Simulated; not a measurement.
Reactions of `CB(C)BN`.

Isolated molecules relaxed with PBE0-D4/def2-TZVP; ΔE leaves out vibrations. CBS: MP2 limit from def2 TZ/QZ plus the TZ coupled-cluster correction, frozen cores. This one scheme is used for every species, atoms too. DFT in def2-TZVPP. No spin–orbit coupling; open shells (•) take unrestricted orbitals. Spin–orbit coupling would lower the free atoms: a little for B, C. Bonds to Br, Ga, Zn are less sure, by a few kJ/mol each and by 10 to 20 or more in all where they break to atoms, as the def2 sets lack core-valence functions. Scalar relativity is left out up to krypton. Each species was taken in one conformer, which may not be the lowest. Close contacts that the SMILES don't draw, and that count in the energies: Br···B 2.32 Å in `BCBr`.

```tsv
reaction	MP2/CBS(def2) (eV)	CCSD/CBS(def2) (eV)	PBE0-D4 (eV)	CCSD(T)/CBS(def2) (eV)
`CB(C)BN` → `CBBN` + `[CH2]` (triplet)	5.15	4.88	4.99	5.01
`CB(C)BN` + `[CH3][ZnH]` → `BB(C)C` + `[CH3][Zn][NH2]`	1.04	1.08	1.23	1.09
`CB(C)BN` + `[F][Al]([F])[SH]` → `C[S][Al]([F])[F]` + `CBBN`	0.71	0.70	0.70	0.70
`CB(C)BN` + `C[NH][AlH][SH]` → `C[N](C)[AlH][SH]` + `CBBN`	0.81	0.80	0.79	0.79
`CB(C)BN` → 2 B• + 2 C• + 9 H• + N•	55.77	54.60	55.85	55.22
`CB(C)BN` + `N=CO` → `N=COBN` + `CBC`	-1.40	-1.37	-1.28	-1.36
`CB(C)BN` + `[NH2][Ga]([F])[F]` → `CBBN` + `C[NH][Ga]([F])[F]`	0.97	0.91	0.92	0.92
`CB(C)BN` + `BCBr` → `BB(C)C` + `NBCBr`	-0.08	-0.14	-0.09	-0.10
`CB(C)BN` + `N=C[SiH2]N` → `CB(C)[SiH2]N` + `N=CBN`	-0.10	-0.11	-0.14	-0.12
`CB(C)BN` + silanol → `CB(C)O[SiH3]` + `BN`	-1.79	-1.77	-1.69	-1.76
```

Largest T1 diagnostic: 0.014, for `[CH3][ZnH]`.

Wall-clock times of runs on species here (3 to 15 atoms): PBE0-D4/def2-TZVPP single point (23 runs), 0.5 to 16 s each on 2 to 4 threads, plus one NVIDIA H100 GPU for one of the runs; PBE0-D4/def2-TZVP vibrational analysis (21 runs), 1.9 s to 5.7 min each on 2 to 4 threads. They ran on various AMD EPYC and Arm Neoverse processors (where recorded). Some hosts and some GPUs were shared, and the program was a development build.
